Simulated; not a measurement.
`[BH2][Ga]([BH2])[F]` + `[CH3][GeH]([NH2])[F]` → `B[NH][GeH]([CH3])[F]` + `[BH2][GaH][F]`  (cleavage of the B–Ga bond)

Gas-phase electronic energies from the program, PBE0-D4/def2-TZVP geometries. CBS: MP2 limit from def2 TZ/QZ plus the TZ coupled-cluster correction, frozen cores. Functionals use def2-TZVPP. For Ga, Ge outer-core shells are correlated without core-valence functions, which leaves a few kJ/mol of doubt a bond. Scalar relativity is left out up to krypton. One conformer a species, not always the lowest.

CCSD(T)/CBS gives -1.59 eV.

Question: Another level gave -1.60 eV. Which?
A. revPBE/def2-TZVPP
B. PBE0/def2-TZVPP
C. r2SCAN0-D4/def2-TZVPP
D. LDA (SPW92)/def2-TZVPP

Answer: B. PBE0 -1.60, LDA (SPW92) -1.74, revPBE -1.53, r2SCAN0-D4 -1.65 eV.

Largest T1 diagnostic among the species: 0.014.

From BLYP to BHLYP (50 % exact exchange), in def2-TZVPP and without D4, ΔE moves by −0.04 eV. At CCSD(T), def2-SVP lies −0.22 eV from the extrapolated value and def2-TZVPP −0.05 eV. Leaving LDA and LC-ωPBE aside and taking each functional with its dispersion term where it has one, the values, not all of them listed here, spread over 0.10 eV, from CAM-B3LYP-D4 to revPBE-D4. LDA lies −0.16 eV from PBE without D4.

CCSD(T)/CBS has its own doubt, a few kJ/mol and more with outer-core shells, so smaller differences from it don't rank the levels.

Wall-clock times of runs on species here (6 to 12 atoms): revPBE-D4/def2-TZVPP single point (4 runs), 1.2 to 3.1 s each; CCSD(T)/def2-TZVPP single point (4 runs), 24 s to 5.2 min each. They ran on 2 to 4 threads of various AMD EPYC, Arm Neoverse and Intel Xeon processors. The hosts were shared, so the times are rough. The program was a development build.
